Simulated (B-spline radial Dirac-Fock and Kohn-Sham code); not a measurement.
# Fm⁷⁶⁺: L2-M23M23 lines in intermediate coupling

System: Fm⁷⁶⁺, 1s2 2s2 2p6 3s2 3p6 3d6.

Input file task.json (cfg lists n, l and occupation; rrms is the nuclear radius in fm):

```json
{"items": [{
  "Z": 100,
  "q": 76,
  "cfg": [[1, 0, 2], [2, 0, 2], [2, 1, 6], [3, 0, 2], [3, 1, 6], [3, 2, 6]],
  "A": 257,
  "rrms": 5.8852,
  "do": ["binding", "quiet", "double"]
}]}
```

Launch: `python xray_run.py task.json out`

Method: Dirac-Fock (average of configuration) total-energy differences with a finite nucleus, the Breit interaction including its frequency dependence, and self-energy and vacuum-polarisation corrections. Computed with a radial finite-basis atomic code. The two-hole levels come from diagonalising the Coulomb interaction among the jj configurations; intensities are independent-particle Coulomb rates. Kinetic energies are from the vacuum level. The model has no electron correlation. Open outer shells are spectators and are not coupled to the holes.

| kinetic energy (eV) | J | leading jj holes (weight) | leading LS term (weight) |
| --- | --- | --- | --- |
| 7933.0 | 0 | M2M2 (1.00) | ³P0 (0.66) |
| 9451.3 | 2 | M2M3 (1.00) | ¹D2 (0.67) |
| 9465.3 | 1 | M2M3 (1.00) | ³P1 (1.00) |
| 10938.5 | 0 | M3M3 (1.00) | ¹S0 (0.66) |
| 10967.3 | 2 | M3M3 (1.00) | ³P2 (0.67) |

The intensity is shared as follows: 9451.3 eV 47.3 %, 7933.0 eV 29.9 %, 9465.3 eV 21.9 %, 10938.5 eV 0.5 %, 10967.3 eV 0.4 %.

The strongest line, by its leading LS label ¹D2, lies at 9451.3 eV. The mean weight of the leading component is 1.00 in jj and 0.73 in LS coupling, so jj labels describe these levels better.
